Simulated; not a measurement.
Species: the seaborgium ion Sg+. Configuration: [Rn] 5f12 6d5 7s2 (not the ground configuration). All-electron calculation, scalar-relativistic Kohn-Sham, PBE, spin-polarised, spherical densities, finite nucleus; open shells are filled with parallel spins first (spin-orbit coupling, left out, can overturn this in heavy ions); Fermi nuclear charge, rms radius 5.97 fm (estimated from 0.836 A^(1/3) + 0.57 fm). Program: a radial shooting solver on a logarithmic mesh with Libxc functionals.

Normalised radial functions P(r) = r R(r), r in bohr:

r,7s down
0.001934,0.0542
0.002642,0.0588
0.003609,0.0605
0.004931,0.0569
0.006736,0.0453
0.009203,0.0232
0.01257,-0.0098
0.01718,-0.0490
0.02346,-0.0807
0.03206,-0.0823
0.04379,-0.0334
0.05983,0.0562
0.08174,0.1199
0.1117,0.0665
0.1525,-0.0920
0.2084,-0.1597
0.2847,0.0205
0.3921,0.2260
0.5357,0.0710
0.7318,-0.2780
0.9997,-0.2865
1.366,0.1424
1.866,0.5850
2.549,0.6967
3.482,0.4979
4.758,0.2262
6.5,0.0602
8.879,0.0079

7s down: eigenvalue -13.643 eV, 6 radial nodes at r = 0.0116, 0.0496, 0.129, 0.278, 0.570, 1.25 bohr, <r> = 2.76 bohr, 90 % of the charge inside 4.01 bohr.

The calculation behind this took 0.46 s (wall time) on one thread (processor not recorded).
